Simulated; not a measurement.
Am+, configuration [Rn] 5f7 7s1. Calculated with a radial shooting solver on a logarithmic mesh with Libxc functionals: Dirac Kohn-Sham, PBE, spin-unpolarised, spherical densities, point nucleus; open shells fill j = l - 1/2 first.

Unscreened Slater integrals over Kohn-Sham orbitals (cm^-1). Large and small components are both included.

integral,value
"F0(5f7/2,5f7/2)",146300
"F2(5f7/2,5f7/2)",70251
"F4(5f7/2,5f7/2)",45120
"F6(5f7/2,5f7/2)",32867
"F0(5f7/2,5f5/2)",149070
"F2(5f7/2,5f5/2)",71773
"F4(5f7/2,5f5/2)",46157
"G2(5f7/2,5f5/2)",71680
"G4(5f7/2,5f5/2)",46111
"G6(5f7/2,5f5/2)",33613
"F0(5f7/2,7s1/2)",66400
"G3(5f7/2,7s1/2)",4982.3
"F0(5f7/2,6p3/2)",120280
"F2(5f7/2,6p3/2)",53345
"G2(5f7/2,6p3/2)",37261
"G4(5f7/2,6p3/2)",26900
"F0(5f5/2,5f5/2)",151970
"F2(5f5/2,5f5/2)",73437
"F4(5f5/2,5f5/2)",47305
"F0(5f5/2,7s1/2)",66673
"G3(5f5/2,7s1/2)",4543.0
"F0(5f5/2,6p3/2)",121740
"F2(5f5/2,6p3/2)",53197
"G2(5f5/2,6p3/2)",36035
"G4(5f5/2,6p3/2)",26197
"F0(7s1/2,7s1/2)",53009
"F0(7s1/2,6p3/2)",64588
"G1(7s1/2,6p3/2)",8026.6
"F0(6p3/2,6p3/2)",108590
"F2(6p3/2,6p3/2)",59121

Timing: the calculation behind this took 0.29 s of wall time on one thread (processor not recorded).
